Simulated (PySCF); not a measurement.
## Electron correlation in Po (polonium, neutral)

[Xe] 4f14 5d10 6s1 6p4 7s1, high-spin 5P determinant (an excited configuration). All numbers are calculated (PySCF 2.14, a scalar-relativistic core potential, in aug-cc-pwCVTZ-PP with ECP60MDF (8s7p6d4f1g, 96 functions)). Frozen: 5s2 5p6 5d10; 6 electrons correlated.

MP2 pair energies summed by pair of shells (mhartree):

```tsv
pair	energy	share (%)
6p-6p	-50.60	63.5
6p-7s	-20.34	25.5
6s-6p	-8.54	10.7
6s-7s	-0.25	0.3
```

Total MP2 correlation energy: -79.73 mhartree.

Same-spin part -23.16 and opposite-spin part -56.56 mhartree; SCS-MP2 scales them by 1/3 and 6/5 to -75.60 mhartree.

Spin-orbit coupling is strong in this species, so the high-spin LS determinant is a model state.
